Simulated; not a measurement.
`O=C=[N][Ge]([F])([F])[F]` and `C[O][Ge]([F])([F])[F]` differ in one atom or group.

PBE0-D4/def2-TZVP geometries, multiplicity 1. Each molecule was computed in one conformer, which needn't be the lowest.

Scalar relativity is left out up to krypton.

```json
{"property": "LUMO energy (PBE0/def2-TZVPP) / eV", "`O=C=[N][Ge]([F])([F])[F]`": "-1.38"}
{"property": "HOMO–LUMO gap (ωB97M-V/def2-TZVPP) / eV", "`O=C=[N][Ge]([F])([F])[F]`": "13.04"}
{"property": "size of the dipole moment (ωB97M-V/def2-TZVPP) / D", "`O=C=[N][Ge]([F])([F])[F]`": "0.67"}
{"property": "HOMO energy (PBE0/def2-TZVPP) / eV", "`O=C=[N][Ge]([F])([F])[F]`": "-9.98"}
{"property": "LUMO energy (ωB97M-V/def2-TZVPP) / eV", "`O=C=[N][Ge]([F])([F])[F]`": "0.79"}
{"property": "HOMO energy (B3LYP/def2-TZVPP) / eV", "`O=C=[N][Ge]([F])([F])[F]`": "-9.71"}
```

Give the same properties after the change, and the shifts. (Estimate.)

Computed: 
```tsv
property	`C[O][Ge]([F])([F])[F]`	shift
LUMO energy (PBE0/def2-TZVPP) / eV	-1.03	0.35
HOMO–LUMO gap (ωB97M-V/def2-TZVPP) / eV	12.88	-0.16
size of the dipole moment (ωB97M-V/def2-TZVPP) / D	2.61	1.94
HOMO energy (PBE0/def2-TZVPP) / eV	-9.39	0.59
LUMO energy (ωB97M-V/def2-TZVPP) / eV	1.07	0.28
HOMO energy (B3LYP/def2-TZVPP) / eV	-9.14	0.57
```

With PBE0 the HOMO rises by 0.59 eV and the LUMO rises by 0.35 eV, so the gap narrows by about 0.24 eV. PBE moves the HOMO by 0.78 eV and ωB97M-V by 0.42 eV. Dipoles are sizes alone; their direction can turn.

B3LYP here is the variant with VWN-RPA as its local correlation; programs differ in this.

Positive LUMOs are unbound, so they and the gaps depend on the basis.

Wall times of runs on species here (7 to 9 atoms): PBE0-D4/def2-TZVPP single point (2 runs), 2.1 to 24 s each on 2 to 4 threads; wB97M-V/def2-TZVPP single point (2 runs), 6.5 to 34 s each on 2 to 4 threads; PBE0-D4/def2-TZVP relaxation (2 runs), 24 s to 2.1 min each on 2 to 4 threads, plus one NVIDIA H100 GPU for one of the runs; PBE0-D4/def2-TZVP vibrational analysis, 1.7 min on 4 threads. The processor was Intel Xeon Platinum 8488C (where recorded). Some hosts and some GPUs were shared with other jobs. The program was a development build.
